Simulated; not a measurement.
Results of a calculation; reference values are marked as such.
Problem. Ionisation of Fm+, [Rn] 5f12 7s1, to Fm2+, [Rn] 5f12, under several functionals. Scalar-relativistic Kohn-Sham, spin-polarised, spherical densities, finite nucleus; open shells are filled with parallel spins first (spin-orbit coupling, left out, can overturn this in heavy ions); a radial shooting solver on a logarithmic mesh with Libxc functionals. The NIST Atomic Spectra Database gives 12.4 eV (semi-empirical). Rank these functionals by the error of their Delta-SCF ionisation energy: B86b exchange with PBE correlation; revPBE; RPBE; BLYP; exchange-only r2SCAN; exchange-only B88.

Solution. From best to worst: exchange-only B88 12.365 eV (-0.035); revPBE 12.696 eV (+0.296); RPBE 12.714 eV (+0.314); B86b exchange with PBE correlation 12.851 eV (+0.451); exchange-only r2SCAN 11.890 eV (-0.510); BLYP 12.916 eV (+0.516). Open shells are spherical and high-spin; term and fine-structure splittings are not resolved. Spin-orbit splitting is averaged out at the scalar-relativistic level.

Cost: 12 timed runs behind this took 0.34 to 0.49 s of wall time each (median 0.36 s), on one thread (processor not recorded).
